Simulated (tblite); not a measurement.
C5H3BrOP2.
Atom-mapped SMILES: `[O:1]=[CH:2][c:3]1[cH:4][p:5][cH:6][c:7]([Br:8])[p:9]1` (hydrogens: H10 on C2; H11 on C4; H12 on C6)

Computed with GFN2-xTB (tblite), gas phase: L-BFGS steps from a force-field or distance-geometry start until the largest atomic force falls under 0.01 eV/Å.

Step 4: E = -689.3762 eV
```
atom  x, y, z in Å  |  force x, y, z in eV/Å
O1     -2.4914   -1.9986   -0.3909    0.385   0.985   0.280
C2     -2.3334   -0.8342   -0.0670    0.505  -0.713  -0.322
C3     -0.9773   -0.2098    0.0045    0.407  -0.200  -0.032
C4     -0.7813    1.1242    0.3700    0.425  -0.510  -0.176
P5      0.7717    1.9575    0.5009   -0.161  -0.366  -0.109
C6      2.0512    0.7937    0.0742   -0.567  -0.124   0.013
C7      1.8621   -0.5205   -0.2861   -0.786   0.126   0.110
Br8     3.4299   -1.6338   -0.7090   -0.610   0.404   0.152
P9      0.2979   -1.4238   -0.4236    0.055   0.843   0.215
H10    -3.2172   -0.2129    0.1703    0.298   0.184   0.052
H11    -1.6737    1.7302    0.6046    0.561  -0.302  -0.123
H12     3.0626    1.2274    0.1263   -0.511  -0.328  -0.059
```

Step 5: E = -689.4726 eV
```
atom  x, y, z in Å  |  force x, y, z in eV/Å
O1     -2.4909   -1.9930   -0.3894    0.427   0.365   0.103
C2     -2.3160   -0.8396   -0.0692    0.513  -0.060  -0.153
C3     -0.9509   -0.2198   -0.0009    0.053   0.102   0.097
C4     -0.7530    1.1199    0.3683    0.148  -0.586  -0.197
P5      0.7767    1.9837    0.5069   -0.260  -0.569  -0.152
C6      2.0229    0.8004    0.0788   -0.330  -0.279  -0.053
C7      1.8200   -0.5174   -0.2814   -0.348   0.291   0.122
Br8     3.4054   -1.6207   -0.7039   -0.608   0.411   0.156
P9      0.2886   -1.4403   -0.4282    0.160   0.768   0.187
H10    -3.1943   -0.2137    0.1680    0.253   0.286   0.090
H11    -1.6506    1.7209    0.6000    0.521  -0.349  -0.127
H12     3.0432    1.2189    0.1251   -0.529  -0.380  -0.072
```

Step 6: E = -689.5723 eV
```
atom  x, y, z in Å  |  force x, y, z in eV/Å
O1     -2.4808   -1.9835   -0.3870    0.420  -0.387  -0.121
C2     -2.2877   -0.8420   -0.0731    0.292   0.676   0.100
C3     -0.9206   -0.2301   -0.0053   -0.381   0.313   0.176
C4     -0.7194    1.1053    0.3631   -0.149  -0.390  -0.131
P5      0.7768    2.0010    0.5104   -0.283  -0.485  -0.118
C6      1.9850    0.8039    0.0833   -0.013  -0.214  -0.062
C7      1.7668   -0.5087   -0.2740    0.282   0.284   0.069
Br8     3.3647   -1.5970   -0.6948   -0.496   0.335   0.128
P9      0.2816   -1.4444   -0.4298    0.171   0.169   0.024
H10    -3.1618   -0.2086    0.1672    0.258   0.343   0.098
H11    -1.6133    1.7025    0.5918    0.280  -0.299  -0.093
H12     3.0098    1.2009    0.1222   -0.380  -0.346  -0.071
```

Step 7: E = -689.6172 eV
```
atom  x, y, z in Å  |  force x, y, z in eV/Å
O1     -2.4675   -1.9792   -0.3861    0.393  -0.406  -0.136
C2     -2.2726   -0.8372   -0.0748    0.044   0.617   0.143
C3     -0.9146   -0.2310   -0.0044   -0.335   0.098   0.083
C4     -0.7085    1.0934    0.3588   -0.204  -0.113  -0.041
P5      0.7712    1.9970    0.5091   -0.189  -0.214  -0.046
C6      1.9692    0.8026    0.0843    0.054  -0.022  -0.013
C7      1.7501   -0.5017   -0.2702    0.395   0.051  -0.009
Br8     3.3393   -1.5812   -0.6888   -0.331   0.222   0.085
P9      0.2821   -1.4398   -0.4291    0.054  -0.164  -0.056
H10    -3.1439   -0.2002    0.1688    0.233   0.315   0.079
H11    -1.5932    1.6895    0.5868    0.016  -0.164  -0.038
H12     2.9896    1.1872    0.1197   -0.129  -0.219  -0.052
```

**Question.** Estimate the geometry and energy of step 8. (The exact step hangs on the optimiser's Hessian estimate; all steps are aligned on step 7, rigid shifts and turns removed.)

**Answer.** E = -689.6411 eV, largest force 0.339 eV/Å
```
atom  x, y, z in Å  |  force x, y, z in eV/Å
O1     -2.4511   -1.9774   -0.3863    0.305  -0.134  -0.064
C2     -2.2656   -0.8293   -0.0749   -0.093   0.205   0.076
C3     -0.9186   -0.2308   -0.0025   -0.059  -0.135  -0.031
C4     -0.7083    1.0848    0.3557   -0.138   0.071   0.020
P5      0.7639    1.9873    0.5066   -0.076   0.056   0.021
C6      1.9627    0.8012    0.0844    0.014   0.081   0.021
C7      1.7507   -0.4982   -0.2689    0.173  -0.154  -0.053
Br8     3.3207   -1.5690   -0.6841   -0.121   0.083   0.031
P9      0.2842   -1.4363   -0.4287   -0.048  -0.244  -0.067
H10    -3.1315   -0.1891    0.1715    0.148   0.254   0.056
H11    -1.5839    1.6800    0.5837   -0.213  -0.018   0.016
H12     2.9780    1.1761    0.1173    0.109  -0.065  -0.025
```

The energy changes by -0.0239 eV. The first-order estimate −F·Δx gives -0.0384 eV and the mean of the old and new forces, exact on a quadratic surface, -0.0239 eV. The step makes an angle of 47° with the force vector and moves no atom by more than 0.023 Å.
